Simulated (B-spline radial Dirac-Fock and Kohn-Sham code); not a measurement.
**Electron momentum distribution of Bh⁶³⁺: Compton profiles**

System: bohrium as Bh⁶³⁺, configuration 1s2 2s2 2p6 3s2 3p6 3d10 4s2 4p6 4d8 (predicted ground configuration).

Input of the calculation (task.json; shells as n, l, electrons):

```json
{"items": [{
  "Z": 107,
  "q": 63,
  "cfg": [[1, 0, 2], [2, 0, 2], [2, 1, 6], [3, 0, 2], [3, 1, 6], [3, 2, 10], [4, 0, 2], [4, 1, 6], [4, 2, 8]],
  "A": 270,
  "rrms": 5.9733,
  "do": ["scatter"],
  "s": [0.0, 0.05, 0.1, 0.15, 0.2, 0.25, 0.3, 0.35, 0.4, 0.45, 0.5, 0.6, 0.7, 0.8, 0.9, 1.0, 1.1, 1.2, 1.4, 1.6, 1.8, 2.0, 2.5, 3.0, 3.5, 4.0, 5.0, 6.0],
  "pz": [0, 0.1, 0.2, 0.3, 0.4, 0.5, 0.6, 0.8, 1.0, 1.2, 1.4, 1.6, 1.8, 2.0, 2.5, 3.0, 4.0, 5.0, 7.0, 10.0, 15.0, 20.0, 30.0, 40.0, 60.0, 100.0],
  "hv_scatter": [1000, 2000, 8047.8, 17479.3, 20000, 30000, 50000, 200000]
}]}
```

Command: `python xray_run.py task.json out`

Calculated with a B-spline atomic structure program, using the impulse approximation on configuration-average Dirac-Fock orbitals. pz is in atomic units of momentum; subshell profiles are per electron, for a selection of subshells; open shells are spread over both j values by their weights.

| pz | J total | J 1s1/2 | J 2p3/2 | J 4d5/2 |
| --- | --- | --- | --- | --- |
| 0 | 1.406 | 0.00570 | 0.0128 | 0.0417 |
| 0.8 | 1.402 | 0.00570 | 0.0128 | 0.0417 |
| 1 | 1.399 | 0.00570 | 0.0128 | 0.0417 |
| 1.2 | 1.396 | 0.00570 | 0.0128 | 0.0417 |
| 1.4 | 1.392 | 0.00570 | 0.0128 | 0.0417 |
| 1.6 | 1.388 | 0.00570 | 0.0128 | 0.0417 |
| 1.8 | 1.383 | 0.00570 | 0.0128 | 0.0417 |
| 2 | 1.378 | 0.00570 | 0.0128 | 0.0417 |
| 2.5 | 1.361 | 0.00570 | 0.0128 | 0.0416 |
| 3 | 1.341 | 0.00570 | 0.0128 | 0.0416 |
| 4 | 1.288 | 0.00569 | 0.0127 | 0.0413 |
| 5 | 1.219 | 0.00568 | 0.0127 | 0.0404 |
| 7 | 1.045 | 0.00566 | 0.0127 | 0.0360 |
| 10 | 0.7693 | 0.00561 | 0.0126 | 0.0230 |
| 15 | 0.4701 | 0.00549 | 0.0121 | 0.00571 |
| 20 | 0.3197 | 0.00533 | 0.0111 | 0.00264 |
| 30 | 0.1556 | 0.00491 | 0.00810 | 0.00194 |
| 40 | 0.08086 | 0.00440 | 0.00508 | 0.000731 |
| 60 | 0.02798 | 0.00333 | 0.00163 | 7.71e-05 |
| 100 | 0.007219 | 0.00169 | 0.000174 | 1.88e-06 |

J(0) = 1.406. The 4p3/2 subshell gives the largest part, 16 %.

Mean momentum ⟨p⟩ by subshell (a.u.): 1s1/2 155, 2s1/2 54.8, 2p1/2 70.1, 2p3/2 49.5, 3s1/2 26.4, 3p1/2 31.3, 3p3/2 25.3, 3d3/2 30.2, 3d5/2 28.7, 4s1/2 15.5, 4p1/2 17.4, 4p3/2 15.2, 4d3/2 17.2, 4d5/2 16.7.
